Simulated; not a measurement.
# C3H7Ge+: where a starting geometry ends

The starting geometry of this gas-phase singlet was optimised with GFN2-xTB.

```xyz
11

C    -0.6614   -1.6916    0.2924
C    -0.8936   -0.2653   -0.2640
C     0.3901    0.2767   -0.9384
Ge   -1.8496   -0.7851   -1.9257
H    -1.5366   -2.0459    0.8410
H    -0.4413   -2.4048   -0.5229
H     0.1983   -1.6982    0.9620
H    -1.2585    0.4108    0.5084
H     0.6622   -0.3318   -1.8206
H     1.2295    0.2245   -0.2456
H     0.2591    1.3145   -1.2551
```

Where would you expect an optimisation with B3LYP-D3(BJ)/def2-SVP to take it?

It keeps its bonds.

The energy falls by 0.13 eV over 11 steps:

```json
{"step": "1", "E − E(last) (eV)": "0.125"}
{"step": "2", "E − E(last) (eV)": "0.046"}
{"step": "3", "E − E(last) (eV)": "0.033"}
{"step": "4", "E − E(last) (eV)": "0.019"}
{"step": "5", "E − E(last) (eV)": "0.011"}
{"step": "7", "E − E(last) (eV)": "0.001"}
{"step": "8", "E − E(last) (eV)": "0.000"}
{"step": "9", "E − E(last) (eV)": "0.000"}
{"step": "10", "E − E(last) (eV)": "0.000"}
{"step": "11", "E − E(last) (eV)": "0.000"}
```

Final geometry (Å):

```yaml
atoms:
  - { symbol: C, position_ang: [-0.6937, -1.6675, 0.3189] }
  - { symbol: C, position_ang: [-0.8971, -0.2482, -0.2405] }
  - { symbol: C, position_ang: [0.3653, 0.3137, -0.9180] }
  - { symbol: Ge, position_ang: [-1.5656, -0.9431, -1.9257] }
  - { symbol: H, position_ang: [-1.5107, -1.9724, 0.9869] }
  - { symbol: H, position_ang: [-0.6291, -2.4658, -0.4816] }
  - { symbol: H, position_ang: [0.2809, -1.7707, 0.8264] }
  - { symbol: H, position_ang: [-1.4132, 0.4455, 0.4287] }
  - { symbol: H, position_ang: [0.5990, -0.1700, -1.9149] }
  - { symbol: H, position_ang: [1.2753, 0.0909, -0.3347] }
  - { symbol: H, position_ang: [0.2872, 1.3918, -1.1141] }
```

Frequencies at the end are all real (lowest 129 cm⁻¹). Run with an electronic-structure code, 27 s on 2 threads of Arm Neoverse V1, on a shared host.
